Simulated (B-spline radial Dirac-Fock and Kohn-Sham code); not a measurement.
Photoemission from Ts at Al Kα (taken as 1486.9 eV), detector at θ = 60°, φ = 180°

System: atomic tennessine, [Rn] 5f14 6d10 7s2 7p5 (predicted ground configuration). Calculated with a B-spline atomic structure program, using Dirac-Hartree-Slater photoionisation with a Latter tail; cross sections with all multipoles, angular parameters from the dipole term and its interference with E2. Thresholds are orbital energies of the model. For linearly polarised light dσ/dΩ = σ/(4π) [1 + β P₂(cos θ) + (δ + γ cos²θ) sin θ cos φ], with θ from the polarisation vector and φ the angle between the beam and the projection of the electron momentum on the plane normal to the polarisation. The dipole factor is 1 + βP₂ and the non-dipole term is the rest of the bracket. Open shells are filled statistically over j.

| subshell | threshold (eV) | σ (kb) | β | γ | δ | dipole factor | non-dipole term | dσ/dΩ (kb/sr) |
| --- | --- | --- | --- | --- | --- | --- | --- | --- |
| 4f5/2 | 1282.8 | 978 | 0.44 | -0.05 | -0.008 | 0.945 | +0.017 | 74.9 |
| 4f7/2 | 1236.5 | 1240 | 0.39 | -0.05 | -0.015 | 0.951 | +0.024 | 96.5 |
| 5s | 999.2 | 15.2 | -0.32 | 0.18 | 0.039 | 1.040 | -0.072 | 1.17 |
| 5p1/2 | 882.1 | 9.20 | 0.29 | 0.10 | 0.054 | 0.963 | -0.069 | 0.654 |
| 5p3/2 | 583.6 | 56.6 | 0.33 | 0.29 | 0.069 | 0.959 | -0.123 | 3.76 |
| 5d3/2 | 408.6 | 63.1 | 0.22 | 0.22 | 0.072 | 0.972 | -0.111 | 4.33 |
| 5d5/2 | 367.6 | 104 | 0.95 | 0.32 | 0.028 | 0.882 | -0.093 | 6.54 |
| 5f5/2 | 156.8 | 131 | 0.88 | -0.03 | 0.006 | 0.890 | +0.002 | 9.33 |
| 5f7/2 | 147.3 | 169 | 0.95 | -0.05 | 0.010 | 0.882 | +0.003 | 11.9 |
| 6s | 213.8 | 4.59 | -0.02 | 0.48 | 0.025 | 1.003 | -0.125 | 0.321 |
| 6p1/2 | 167.7 | 2.41 | 0.00 | 0.66 | -0.016 | 1.000 | -0.129 | 0.167 |
| 6p3/2 | 96.38 | 14.2 | 0.59 | 0.38 | 0.026 | 0.927 | -0.104 | 0.927 |
| 6d3/2 | 39.89 | 11.6 | 0.45 | 0.25 | 0.025 | 0.944 | -0.076 | 0.798 |
| 6d5/2 | 33.14 | 17.8 | 1.13 | 0.27 | 0.004 | 0.859 | -0.061 | 1.13 |
| 7s | 27.54 | 0.856 | 0.05 | 0.53 | 0.022 | 0.994 | -0.133 | 0.0586 |
| 7p1/2 | 15.50 | 0.296 | 0.02 | 0.77 | -0.029 | 0.997 | -0.141 | 0.0201 |
| 7p3/2 | 6.77 | 1.17 | 0.62 | 0.38 | 0.020 | 0.922 | -0.100 | 0.0763 |
